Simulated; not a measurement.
The gradient vanishes at this geometry of C2H10Si2 (drawn as C[SiH2][SiH2]C) (point group C2h).

```xyz
14

C      1.8546     1.1728    -1.3470
Si     1.1015     0.3623     0.1846
Si    -1.1019    -0.3611    -0.1842
C     -1.8542    -1.1740     1.3466
H      2.8843     1.5024    -1.1492
H      1.2654     2.0491    -1.6514
H      1.8751     0.4668    -2.1889
H      1.9377    -0.8125     0.6041
H      1.1115     1.3311     1.3321
H     -1.9382     0.8145    -0.6012
H     -1.1129    -1.3280    -1.3333
H     -2.8840    -1.5032     1.1489
H     -1.8741    -0.4693     2.1897
H     -1.2649    -2.0509     1.6493
```
Charge 0, spin multiplicity 1.

### Question
Minimum or saddle, according to PBE-D3(BJ)/def2-TZVP, restricted?

### Answer
Minimum. Modes (cm⁻¹): 47, 96, 139, 157, 191, 334, 410, 453, 551, 614, 663, 665, 677, 724, 824, 857, 864, 877, 902, 912, 1230, 1231, 1410, 1410, 1410, 1411, 2127, 2128, 2129, 2138, 2978, 2978, 3060, 3060, 3061, 3061. The finite-difference Hessian keeps the D3 coordination weights fixed.
